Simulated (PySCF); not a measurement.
Species: Hf(C5H4NH2)Cl3, C₅H₆Cl₃HfN (singlet state).
SMILES: `N[c-]12->[Hf+]345([Cl])([Cl])([Cl])<-[cH]([cH]->3[cH]->41)[cH]->52`

The closed-shell ground state was solved at several levels (PySCF, density fitting, gas phase). Geometry: PBE0-D3(BJ)/def2-SVP; no solvent, vibrations or thermal averaging. Atoms past krypton carry effective core potentials; spin–orbit coupling is left out.

```tsv
level	basis functions	HOMO (eV)	LUMO (eV)	gap (eV)	dipole (D)
B3LYP/pcSseg-1 (def2-TZVP on Hf)	244	-6.50	-1.71	4.79	5.83
PBE0/pcSseg-1 (def2-TZVP on Hf)	244	-6.75	-1.55	5.20	5.93
```

Estimate the row for B3LYP/def2-SVPD, a basis of 284 functions; the other rows only guide the guess.

HOMO -6.55 eV, LUMO -1.83 eV, gap 4.72 eV, dipole 5.79 D.

Over all these levels, which gives the widest orbital gap and which the narrowest?

PBE0/pcSseg-1 (def2-TZVP on Hf) (global hybrid, 25 % exact exchange) has the widest, 5.20 eV, and B3LYP/def2-SVPD (global hybrid, 20 % exact exchange) the narrowest, 4.72 eV. Functional and basis both differ between the two, so the spread mixes both effects.

How far do the dipole and the HOMO energy spread over the levels?

The dipole runs from 5.79 to 5.93 D (mean 5.85 D) and the HOMO from -6.75 to -6.50 eV.

Wall time of the runs with 16 atoms in the input: B3LYP/pcSseg-1 Hf:def2-TZVP NMR shielding, 65 s; PBE0/pcSseg-1 Hf:def2-TZVP NMR shielding, 82 s; TDDFT B3LYP/def2-SVPD, 7.8 min. They ran on one thread of Arm Neoverse V1. This isn't a like-for-like benchmark. The hosts were shared with other jobs.
